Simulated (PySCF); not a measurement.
Compound: C₃H₁₄OSi₃.
Structure used (PBE0-D3(BJ)/def2-SVP), in Å, numbered top down from 1:
```
atom  x, y, z in Å
C1    -3.3230   -0.2288   -0.0596
C2    -2.0866   -1.0625    0.2449
C3    -0.7715   -0.4102   -0.1892
Si4   -0.3647    1.2291    0.6390
O5     1.2150    1.6463    0.3304
Si6    2.6645    1.3023   -0.3917
Si7    3.3787   -0.8754    0.1328
H8    -3.3259    0.7237    0.4951
H9    -3.3840    0.0180   -1.1319
H10   -4.2442   -0.7663    0.2115
H11   -2.0468   -1.2753    1.3277
H12   -2.1822   -2.0460   -0.2457
H13    0.0716   -1.0933    0.0159
H14   -0.7662   -0.2472   -1.2827
H15   -1.2327    2.3362    0.1382
H16   -0.5423    1.1104    2.1192
H17    3.6820    2.2785    0.1009
H18    2.5590    1.4526   -1.8784
H19    2.4665   -1.9079   -0.4522
H20    3.4090   -1.0631    1.6170
H21    4.7558   -1.0999   -0.4100
```

Computed, not measured: core-valence-separated Tamm–Dancoff BHandHLYP/aug-pcX-1 (pcseg-1 on H, def2-SVPD on Si) in PySCF, non-relativistic, gas phase, PBE0-D3(BJ)/def2-SVP geometry. No empirical shift is added; at this level the pattern usually sits a few eV under experiment.

The lowest roots of each edge with f over 0.003 (five at most, numbered afresh; weaker and dark ones are left out), with transition dipoles (au) in the frame of the coordinates:

```tsv
root	edge	E (eV)	f	μx	μy	μz
1	C	285.26	0.0127	-0.0331	0.0054	0.0263
2	C	285.28	0.0085	-0.0305	0.0167	-0.0029
3	C	285.58	0.0112	0.0035	-0.0384	0.0105
4	C	285.77	0.0280	0.0302	-0.0320	0.0454
5	C	285.99	0.0259	0.0064	0.0233	0.0558
6	O	531.99	0.0050	-0.0094	0.0145	0.0092
7	O	533.52	0.0234	-0.0374	0.0127	0.0151
8	O	533.76	0.0086	-0.0124	0.0018	-0.0224
9	O	533.83	0.0083	-0.0145	-0.0196	-0.0064
10	O	534.01	0.0059	0.0059	0.0186	-0.0086
```

Molecules are fixed in this frame and the field points along (1, 1, 0)/√2. What effective strengths 3 f cos²θ do the roots have (θ between field and μ)?

root 1 (C3): 0.008, root 2 (C1): 0.002, root 3 (C2): 0.013, root 4 (C3): 0.000, root 5 (C1): 0.009, root 6 (O5): 0.001, root 7 (O5): 0.012, root 8 (O5): 0.002, root 9 (O5): 0.023, root 10 (O5): 0.012. Root 9 is the strongest. Averaged over all orientations cos²θ is 1/3, which gives f back.

One conformer stands for the species.

The PySCF run behind this (21 atoms in its input) took 36 s of wall time on one thread of Arm Neoverse V1, with a peak memory of 1.2 GiB. The host was shared with other jobs.
